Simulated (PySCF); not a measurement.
PySCF input (TPSS/def2-TZVPD):

```python
from pyscf import gto, scf, dft

mol = gto.M(
    atom='''
    Be   -0.40049805   -0.18242811    0.08419416
    H     1.01339414    0.07642723    0.21699993
    H     0.58859805    0.65328523   -0.55377658
    ''',
    basis='def2-tzvpd',
    charge=0,
    spin=2,
    verbose=4,
)

mf = dft.UKS(mol, xc='tpss').density_fit(auxbasis='def2-universal-jkfit')
mf.grids.level = 3
mf.conv_tol = 1e-9
mf.max_cycle = 100
mf.max_memory = 1500
mf.kernel()
if not mf.converged:
    mf = mf.newton()
    mf.kernel(mf.make_rdm1())
for _ in range(2):
    mo, _, stable, _ = mf.stability(return_status=True)
    if stable:
        break
    mf.kernel(mf.make_rdm1(mo, mf.mo_occ))
mf.analyze()
```

Output:

```
PySCF version 2.14.0

[INPUT] verbose = 4
[INPUT] num. atoms = 3
[INPUT] num. electrons = 6
[INPUT] charge = 0
[INPUT] spin (= nelec alpha-beta = 2S) = 2
[INPUT] symmetry False subgroup None
[INPUT] Mole.unit = angstrom
[INPUT] Symbol           X                Y                Z      unit          X                Y                Z       unit  Magmom
[INPUT]  1 Be    -0.400498050000  -0.182428110000   0.084194160000 AA   -0.756831627922  -0.344739165322   0.159103903688 Bohr   0.0
[INPUT]  2 H      1.013394140000   0.076427230000   0.216999930000 AA    1.915037380839   0.144426533159   0.410070436750 Bohr   0.0
[INPUT]  3 H      0.588598050000   0.653285230000  -0.553776580000 AA    1.112289111953   1.234530165923  -1.046486070398 Bohr   0.0

nuclear repulsion = 3.43559716533527
number of shells = 20
number of NR pGTOs = 53
number of NR cGTOs = 40
basis = def2-tzvpd
ecp = {}

******** <class 'pyscf.df.df_jk.DFUKS'> ********
method = DFUKS
initial guess = minao
damping factor = 0
level_shift factor = 0
DIIS = <class 'pyscf.scf.diis.CDIIS'>
diis_start_cycle = 1
diis_space = 8
diis_damp = 0
SCF conv_tol = 1e-09
SCF conv_tol_grad = None
SCF max_cycles = 100
direct_scf = False
number electrons alpha = 4  beta = 2
XC library pyscf.dft.libxc version 7.1.2
    S. Lehtola, C. Steigemann, M. J. T. Oliveira, and M. A. L. Marques,  SoftwareX 7, 1–5 (2018)
XC functionals = tpss
    J. Tao, J. P. Perdew, V. N. Staroverov, and G. E. Scuseria,  Phys. Rev. Lett. 91, 146401 (2003)
    J. P. Perdew, J. Tao, V. N. Staroverov, and G. E. Scuseria,  J. Chem. Phys. 120, 6898 (2004)
    J. Tao, J. P. Perdew, V. N. Staroverov, and G. E. Scuseria,  Phys. Rev. Lett. 91, 146401 (2003)
    J. P. Perdew, J. Tao, V. N. Staroverov, and G. E. Scuseria,  J. Chem. Phys. 120, 6898 (2004)
radial grids:
    Treutler-Ahlrichs [JCP 102, 346 (1995); DOI:10.1063/1.469408] (M4) radial grids

becke partition: Becke, JCP 88, 2547 (1988); DOI:10.1063/1.454033
pruning grids: <function nwchem_prune>
grids dens level: 3
symmetrized grids: False
atomic radii adjust function: <function treutler_atomic_radii_adjust>
small_rho_cutoff = 0
Set gradient conv threshold to 3.16228e-05
tot grids = 33344
init E= -15.7513629491031
  alpha nocc = 4  HOMO = -0.15785596745799  LUMO = -0.0836443183831417
  beta  nocc = 2  HOMO = -0.482071925545426  LUMO = -0.158024251982019

WARN: HOMO -0.15785596745799 >= LUMO -0.158024251982019

cycle= 1 E= -15.7984274328088  delta_E= -0.0471  |g|= 0.0528  |ddm|= 0.877
  alpha nocc = 4  HOMO = -0.181324033069631  LUMO = -0.0552788261555985
  beta  nocc = 2  HOMO = -0.441693705407344  LUMO = -0.125559219738397
  HOMO = -0.18132403307  LUMO = -0.125559219738  gap/eV = 1.51744
cycle= 2 E= -15.8005296938006  delta_E= -0.0021  |g|= 0.0146  |ddm|= 0.122
  alpha nocc = 4  HOMO = -0.179088444985176  LUMO = -0.0493952393483035
  beta  nocc = 2  HOMO = -0.448708002199854  LUMO = -0.10876599970182
  HOMO = -0.179088444985  LUMO = -0.108765999702  gap/eV = 1.91357
cycle= 3 E= -15.8006618758557  delta_E= -0.000132  |g|= 0.00891  |ddm|= 0.0394
  alpha nocc = 4  HOMO = -0.181028909717953  LUMO = -0.0490890904133439
  beta  nocc = 2  HOMO = -0.44404153185323  LUMO = -0.104558685649524
  HOMO = -0.181028909718  LUMO = -0.10455868565  gap/eV = 2.08086
cycle= 4 E= -15.8007457059718  delta_E= -8.38e-05  |g|= 0.000703  |ddm|= 0.014
  alpha nocc = 4  HOMO = -0.181122142111441  LUMO = -0.0489403842393523
  beta  nocc = 2  HOMO = -0.444319813792147  LUMO = -0.103532075994002
  HOMO = -0.181122142111  LUMO = -0.103532075994  gap/eV = 2.11133
cycle= 5 E= -15.8007462198184  delta_E= -5.14e-07  |g|= 0.00013  |ddm|= 0.00152
  alpha nocc = 4  HOMO = -0.181178466061021  LUMO = -0.0489543722063184
  beta  nocc = 2  HOMO = -0.444302218419211  LUMO = -0.103420483791924
  HOMO = -0.181178466061  LUMO = -0.103420483792  gap/eV = 2.11590
cycle= 6 E= -15.8007462358221  delta_E= -1.6e-08  |g|= 1.52e-05  |ddm|= 0.000232
  alpha nocc = 4  HOMO = -0.181173916516147  LUMO = -0.0489508400736032
  beta  nocc = 2  HOMO = -0.444285402550824  LUMO = -0.103431401819631
  HOMO = -0.181173916516  LUMO = -0.10343140182  gap/eV = 2.11548
cycle= 7 E= -15.8007462360695  delta_E= -2.47e-10  |g|= 4.32e-06  |ddm|= 3.82e-05
  alpha nocc = 4  HOMO = -0.181177225013168  LUMO = -0.0489547414578952
  beta  nocc = 2  HOMO = -0.444289684196021  LUMO = -0.103437076980687
  HOMO = -0.181177225013  LUMO = -0.103437076981  gap/eV = 2.11542
Extra cycle  E= -15.8007462360883  delta_E= -1.88e-11  |g|= 1.58e-06  |ddm|= 1.16e-05
converged SCF energy = -15.8007462360883  <S^2> = 2.0017495  2S+1 = 3.0011661
uhf_internal: lowest eigs of H = [0.1504966  0.19165606 0.35295634]
<class 'pyscf.df.df_jk.DFUKS'> wavefunction is stable in the internal stability analysis
**** SCF Summaries ****
Total Energy =                         -15.800746236088273
Nuclear Repulsion Energy =               3.435597165335275
One-electron Energy =                  -26.869991512973606
Two-electron Energy =                    7.633648111550058
Two-electron Coulomb Energy =           11.172058768168736
DFT Exchange-Correlation Energy =       -3.538410656618677
HOMO-LUMO gap [eV] =                     2.115417177363784
**** MO energy ****
                             alpha | beta                alpha | beta
MO #1   energy= -3.94569029295785  | -3.93159807093648  occ= 1 | 1
MO #2   energy= -0.482796885597031 | -0.444289684196021 occ= 1 | 1
MO #3   energy= -0.181227340274831 | -0.103437076980687 occ= 1 | 0
MO #4   energy= -0.181177225013168 | -0.0906193705781426 occ= 1 | 0
MO #5   energy= -0.0860935650039885 | -0.0489547414578952 occ= 0 | 0
MO #6   energy= 0.00461236851902491 | 0.0241022638225497 occ= 0 | 0
MO #7   energy= 0.0176500025688275 | 0.0626378096442066 occ= 0 | 0
MO #8   energy= 0.029152176118787  | 0.0669004232721361 occ= 0 | 0
MO #9   energy= 0.0412834420038979 | 0.0702326279201467 occ= 0 | 0
MO #10  energy= 0.0422153306709445 | 0.0931521950889262 occ= 0 | 0
MO #11  energy= 0.065695682655436  | 0.118103083835273  occ= 0 | 0
MO #12  energy= 0.123125887863213  | 0.15230716656232   occ= 0 | 0
MO #13  energy= 0.16331240335007   | 0.188229722801072  occ= 0 | 0
MO #14  energy= 0.171611320374795  | 0.195715088547434  occ= 0 | 0
MO #15  energy= 0.178170876854402  | 0.205446855285953  occ= 0 | 0
MO #16  energy= 0.189881625791267  | 0.235182825844774  occ= 0 | 0
MO #17  energy= 0.251917678742237  | 0.296482249584695  occ= 0 | 0
MO #18  energy= 0.270476091155317  | 0.306158923929265  occ= 0 | 0
MO #19  energy= 0.314099976381487  | 0.351723131332753  occ= 0 | 0
MO #20  energy= 0.315626251030648  | 0.367356341967387  occ= 0 | 0
MO #21  energy= 0.343370364987104  | 0.395149767873735  occ= 0 | 0
MO #22  energy= 0.409335175562903  | 0.430913235581822  occ= 0 | 0
MO #23  energy= 0.415136988827923  | 0.442501640602365  occ= 0 | 0
MO #24  energy= 0.440413175252287  | 0.471687112899317  occ= 0 | 0
MO #25  energy= 0.499596198565381  | 0.522777981949525  occ= 0 | 0
MO #26  energy= 0.568745530184958  | 0.619091679237379  occ= 0 | 0
MO #27  energy= 0.576656044295392  | 0.655282243174069  occ= 0 | 0
MO #28  energy= 0.611046956447472  | 0.684065341716951  occ= 0 | 0
MO #29  energy= 1.41946919118608   | 1.57092040487847   occ= 0 | 0
MO #30  energy= 1.43137174700632   | 1.65642011045516   occ= 0 | 0
MO #31  energy= 1.74158344603473   | 1.86191625785781   occ= 0 | 0
MO #32  energy= 1.82250175336686   | 1.99586168917486   occ= 0 | 0
MO #33  energy= 1.92193897141461   | 2.06878736121917   occ= 0 | 0
MO #34  energy= 2.40363833139989   | 2.83909775596559   occ= 0 | 0
MO #35  energy= 2.82820300449441   | 3.12487645994555   occ= 0 | 0
MO #36  energy= 2.84141745675603   | 3.15053813702774   occ= 0 | 0
MO #37  energy= 5.10383092554947   | 5.11591969389192   occ= 0 | 0
MO #38  energy= 5.31225888838506   | 5.33983223995787   occ= 0 | 0
MO #39  energy= 5.62205884734611   | 5.64910472083244   occ= 0 | 0
MO #40  energy= 7.24882508542757   | 7.26882778458082   occ= 0 | 0

To work with the spin densities directly, `use mulliken_meta_spin()` only printing them here.

 ** Mulliken spin pop alpha/beta on meta-lowdin orthogonal AOs **
 ** Mulliken Spin Density (per AO)  **
spin_pop of  0 Be 1s        0.00003
spin_pop of  0 Be 2s        0.81650
spin_pop of  0 Be 3s        0.00454
spin_pop of  0 Be 4s        0.00007
spin_pop of  0 Be 5s        0.00023
spin_pop of  0 Be 2px       0.07970
spin_pop of  0 Be 2py       0.07860
spin_pop of  0 Be 2pz       0.12670
spin_pop of  0 Be 3px       0.00046
spin_pop of  0 Be 3py       0.00057
spin_pop of  0 Be 3pz       0.00096
spin_pop of  0 Be 4px       0.00062
spin_pop of  0 Be 4py       0.00021
spin_pop of  0 Be 4pz       0.00018
spin_pop of  0 Be 5px       0.00236
spin_pop of  0 Be 5py       0.00121
spin_pop of  0 Be 5pz       0.00154
spin_pop of  0 Be 3dxy      0.00337
spin_pop of  0 Be 3dyz      0.00188
spin_pop of  0 Be 3dz^2     0.00162
spin_pop of  0 Be 3dxz      0.00104
spin_pop of  0 Be 3dx2-y2    0.00402
spin_pop of  1 H 1s        0.36947
spin_pop of  1 H 2s        0.01375
spin_pop of  1 H 3s        0.01331
spin_pop of  1 H 2px       0.00442
spin_pop of  1 H 2py       0.00695
spin_pop of  1 H 2pz       0.00534
spin_pop of  1 H 3px       0.00077
spin_pop of  1 H 3py       0.00947
spin_pop of  1 H 3pz       0.01332
spin_pop of  2 H 1s        0.36948
spin_pop of  2 H 2s        0.01375
spin_pop of  2 H 3s        0.01331
spin_pop of  2 H 2px       0.01569
spin_pop of  2 H 2py      -0.00002
spin_pop of  2 H 2pz       0.00104
spin_pop of  2 H 3px       0.00931
spin_pop of  2 H 3py       0.00419
spin_pop of  2 H 3pz       0.01006
 ** Mulliken Spin Density (per atom)  **
spin density of  0 Be =      1.12640
spin density of  1 H =      0.43680
spin density of  2 H =      0.43681
 ** Mulliken pop alpha/beta on meta-lowdin orthogonal AOs **
 ** Mulliken pop       alpha | beta **
pop of  0 Be 1s        0.99995 | 0.99992
pop of  0 Be 2s        0.92904 | 0.11254
pop of  0 Be 3s        0.00901 | 0.00446
pop of  0 Be 4s        0.00013 | 0.00007
pop of  0 Be 5s        0.00037 | 0.00015
pop of  0 Be 2px       0.08766 | 0.00796
pop of  0 Be 2py       0.08025 | 0.00165
pop of  0 Be 2pz       0.12705 | 0.00035
pop of  0 Be 3px       0.00581 | 0.00535
pop of  0 Be 3py       0.00168 | 0.00111
pop of  0 Be 3pz       0.00120 | 0.00024
pop of  0 Be 4px       0.00066 | 0.00004
pop of  0 Be 4py       0.00022 | 0.00001
pop of  0 Be 4pz       0.00018 | 0.00000
pop of  0 Be 5px       0.00408 | 0.00172
pop of  0 Be 5py       0.00157 | 0.00036
pop of  0 Be 5pz       0.00162 | 0.00008
pop of  0 Be 3dxy      0.00338 | 0.00000
pop of  0 Be 3dyz      0.00205 | 0.00017
pop of  0 Be 3dz^2     0.00162 | 0.00000
pop of  0 Be 3dxz      0.00106 | 0.00002
pop of  0 Be 3dx2-y2    0.00404 | 0.00002
pop of  1 H 1s        0.79509 | 0.42562
pop of  1 H 2s        0.01486 | 0.00111
pop of  1 H 3s        0.01348 | 0.00018
pop of  1 H 2px       0.00869 | 0.00427
pop of  1 H 2py       0.00696 | 0.00000
pop of  1 H 2pz       0.00578 | 0.00045
pop of  1 H 3px       0.00085 | 0.00008
pop of  1 H 3py       0.00952 | 0.00006
pop of  1 H 3pz       0.01344 | 0.00012
pop of  2 H 1s        0.79509 | 0.42562
pop of  2 H 2s        0.01486 | 0.00111
pop of  2 H 3s        0.01348 | 0.00018
pop of  2 H 2px       0.01665 | 0.00095
pop of  2 H 2py       0.00204 | 0.00205
pop of  2 H 2pz       0.00275 | 0.00171
pop of  2 H 3px       0.00933 | 0.00002
pop of  2 H 3py       0.00428 | 0.00010
pop of  2 H 3pz       0.01021 | 0.00015
In total             4.00000 | 2.00000
 ** Mulliken atomic charges   ( Nelec_alpha | Nelec_beta ) **
charge of  0Be =      0.60114  (     2.26263      1.13623 )
charge of  1H =     -0.30057  (     0.86868      0.43189 )
charge of  2H =     -0.30057  (     0.86869      0.43188 )
Dipole moment(X, Y, Z, Debye):  0.81128,  0.36954, -0.17055
```
